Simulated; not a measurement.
Starting geometry of a relaxation: Si(Me)4 (intended: SMILES C[Si](C)(C)C), torsions set: C1-Si2-C3-H9 = 0 deg, C1-Si2-C4-H12 = -60 deg.

```xyz
17

C     -0.3938    -1.2147    -1.4190
Si     0.0000    -0.0025     0.0022
C     -0.0017     1.7854    -0.6677
C     -1.3249    -0.1623     1.3650
C      1.7202    -0.4096     0.7225
H     -1.3680    -1.0124    -1.8543
H     -0.3984    -2.2439    -1.0723
H      0.3411    -1.1429    -2.2154
H     -0.2237     1.8092    -1.7307
H      0.9640     2.2615    -0.5252
H     -0.7447     2.3974    -0.1650
H     -2.3149     0.0666     0.9820
H     -1.3586    -1.1680     1.7742
H     -1.1292     0.5176     2.1892
H      1.7580    -1.4221     1.1133
H      2.4951    -0.3231    -0.0336
H      1.9796     0.2633     1.5344
```
Charge 0, spin multiplicity 1.

Level of theory: PBE0/def2-TZVP, restricted as run.

After 5 energy evaluations the energy has fallen by 0.043 eV and the intended bonds are there. The end point (C3v, one methyl group eclipsed): first-order saddle, 155i cm⁻¹. The set torsions now read 0, -60°. The lowest imaginary mode moves mainly H9, H11, H10. The symmetry of the start probably held the run here.
Displaced along the imaginary mode, the structure relaxes by a further 0.061 eV and now the bonds are those of the previous point (now against before: another conformation, C–Si–C–H torsions 60° against 0/60°). The end point (Td): minimum. The set torsions now read 60, -60°.

Final geometry:
```xyz
17

C     -0.3057    -1.1993    -1.4120
Si     0.0000     0.0000     0.0000
C      0.0006     1.7575    -0.6606
C     -1.3575    -0.1856     1.2838
C      1.6626    -0.3727     0.7887
H     -1.2693    -1.0077    -1.8921
H     -0.3108    -2.2339    -1.0580
H      0.4699    -1.1142    -2.1781
H     -0.9568     2.0049    -1.1276
H      0.7826     1.8973    -1.4121
H      0.1763     2.4810     0.1403
H     -2.3403     0.0266     0.8537
H     -1.3839    -1.2015     1.6875
H     -1.2062     0.5009     2.1214
H      1.6931    -1.3916     1.1845
H      2.4754    -0.2734     0.0640
H      1.8700     0.3114     1.6163
```

Bonds are judged by distance (1.2 times the sum of covalent radii, 1.32 for bridging hydrogen, 1.5 where pieces are held stiffly; atoms across a flat four-ring of two O, N, S or halogen bridges, and doubly bridged s-block atoms, are not joined).
